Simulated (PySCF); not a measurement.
Values are calculated unless marked as measured or tabulated.
## C2H8ClGeOSi

C2H8ClGeOSi is a small molecule (built as: C site whose three back bonds go to CH2SiH3, OGeH3, Cl), neutral, doublet. The structure, one conformer, was relaxed in the gas phase by PBE0-D3(BJ)/def2-SVP. No frequency run checks that it is a minimum.

SMILES: [SiH3]C[C](Cl)[O][GeH3]

Coordinates in Å:
```
C1     -1.121   -0.150   -0.406
C2     -1.026   -1.140    0.700
Si3     0.710   -1.896    0.938
O4     -0.472    0.997   -0.211
Ge5    -0.496    2.345   -1.431
Cl6    -0.966   -0.840   -2.043
H7     -1.749   -1.955    0.540
H8     -1.300   -0.627    1.637
H9      1.729   -0.813    1.074
H10     1.065   -2.766   -0.221
H11     0.714   -2.727    2.182
H12    -0.070    3.545   -0.579
H13    -1.928    2.473   -1.968
H14     0.526    2.028   -2.527
```

EPR values by unrestricted B3LYP, IGLO-III on C Cl O Si, def2-TZVP-core on Ge, pcH-1 on H (-core: s and p functions uncontracted, three tight s functions added).

Predict g and the largest hyperfine couplings. Where does the spin sit?

g = 2.0014, 2.0041, 2.0075. The spin sits on C1 (80 %, bonded to 1 C + 1 Cl + 1 O) by Mulliken populations.
```csv
atom,isotope,isotropic (MHz),"dipolar, principal values (MHz)"
C1,13C,333.2,"-68.3, -67.1, 135.4"
Si3,29Si,-73.4,"-17.5, 8.5, 8.9"
Cl6,35Cl,30.1,"-22.7, -16.3, 39.1"
O4,17O,-12.7,"-47.5, 22.9, 24.7"
H7,1H,24.1,"-5.1, -4.7, 9.8"
H8,1H,20.2,"-5.1, -4.7, 9.8"
```

How do the isotropic couplings move with BHandHLYP?

C1 333.2 to 375.5 MHz, Si3 -73.4 to -72.1 MHz, Cl6 30.1 to 31.2 MHz, O4 -12.7 to -20.1 MHz.

Hyperfine couplings lack scalar relativity, which matters from Cu on.

The 2 runs behind this took 9.7 min in all, one thread each of Arm Neoverse V1 on a shared host, launched as `OMP_NUM_THREADS=1 python cluster_run.py task.json out`.
